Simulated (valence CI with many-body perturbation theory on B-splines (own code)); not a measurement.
## Fm60+ in three bases

Calculated by relativistic CI+MBPT: four valence electrons over a frozen Dirac-Fock core [Kr], a basis of 7 s, 7 p, 8 d, 6 f, 4 g, 1 h functions for each j, with the one-electron correlation potential Σ1 (screened to all orders), the two-electron term Σ2, the three-electron term Σ3, Breit, model QED; selected single and double excitations, second order for the rest, scaled by the run's own slope (own B-spline code, finite nucleus).

The last digits are not significant, and no measured levels were compared; by estimate large intervals hold to a few tenths of a per cent, small ones and those within an open d or f shell to about a per cent. The list stops below the first excitations out of the core. Only levels of the ground parity were solved; by the run's estimate the other parity begins above the list, which can be wrong where configurations are misplaced.

The reference run has the lowest level (4d3/2^4) J=0 and an ionisation energy of 3988.22 eV. Its largest variational space holds 17208 state functions.

Levels are named by their leading jj configuration (3d3/2^4 stands for four electrons in 3d with j = 3/2), which in mixed levels can hold well under half, so a name can repeat and another be missing. Letters in brackets count levels of one name in rising energy.

Changed runs:
A. basis 6 s, 6 p, 5 d, 5 f, 1 g
B. basis 5 s, 5 p, 4 d, 4 f

Excitation energies of the reference run in cm⁻¹, and shifts in cm⁻¹:

```csv
Level,Reference,A,B
(4d3/2^3 4d5/2) J=1,676078,-263,-546
(4d3/2^3 4d5/2) J=4,737150,-27,+239
(4d3/2^3 4d5/2) J=2,754919,-82,+452
(4d3/2^3 4d5/2) J=3,768577,-59,+518
(4d3/2^2 4d5/2^2) J=2 [a],1391610,-347,-497
(4d3/2^2 4d5/2^2) J=0,1395080,-317,-729
(4d3/2^2 4d5/2^2) J=4 [a],1412420,-259,-319
(4d3/2^2 4d5/2^2) J=3 [a],1419440,-308,-278
(4d3/2^2 4d5/2^2) J=5,1438760,-158,+98
(4d3/2^2 4d5/2^2) J=6,1456110,-55,+389
(4d3/2^2 4d5/2^2) J=1,1464050,-166,+370
(4d3/2^2 4d5/2^2) J=3 [b],1474470,-99,+566
Ionisation energy (eV),3988.22,-0.07,-0.15
```

Run times: 3 timed runs behind this took 32 to 49 s of wall time each, on one thread of Arm Neoverse V1. The hosts were shared, so the times are rough.
